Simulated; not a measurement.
All-electron atom: neutral thorium in [Rn] 6d1.5 7s2 7p0.5 (fractional occupations, a model configuration). All-electron calculation, scalar-relativistic Kohn-Sham, PBE, spin-polarised, spherical densities, point nucleus; open shells are filled with parallel spins first (spin-orbit coupling, left out, can overturn this in heavy ions). Program: a radial shooting solver on a logarithmic mesh with Libxc functionals.

Normalised radial functions P(r) = r R(r), r in bohr:

r           6d up  6d down
0.002932   0.0001   0.0001
0.004102   0.0003   0.0003
0.005695   0.0006   0.0006
0.007905   0.0015   0.0015
0.01106    0.0035   0.0035
0.01536    0.0079   0.0079
0.02149    0.0172   0.0172
0.02983    0.0345   0.0345
0.04174    0.0640   0.0641
0.05795    0.1017   0.1019
0.08044    0.1305   0.1308
0.1126     0.1107   0.1109
0.1563     0.0094   0.0094
0.2187    -0.1371  -0.1373
0.3035    -0.1792  -0.1794
0.4248    -0.0098  -0.0096
0.5897     0.2350   0.2355
0.8186     0.2717   0.2716
1.145     -0.0215  -0.0234
1.59      -0.4153  -0.4170
2.225     -0.6286  -0.6247
3.089     -0.5692  -0.5637
4.322     -0.3633  -0.3646
6         -0.1623  -0.1710
8.329     -0.0473  -0.0542
11.66     -0.0077  -0.0096
16.18     -0.0006  -0.0009

6d up: eigenvalue -4.255 eV, 3 radial nodes at r = 0.160, 0.430, 1.13 bohr, <r> = 3.03 bohr, 90 % of the charge inside 4.65 bohr. 6d down (empty): eigenvalue -3.445 eV, 3 radial nodes at r = 0.160, 0.430, 1.12 bohr, <r> = 3.06 bohr, 90 % of the charge inside 4.74 bohr.

The run behind this took 0.36 s of wall time on one thread (processor not recorded).
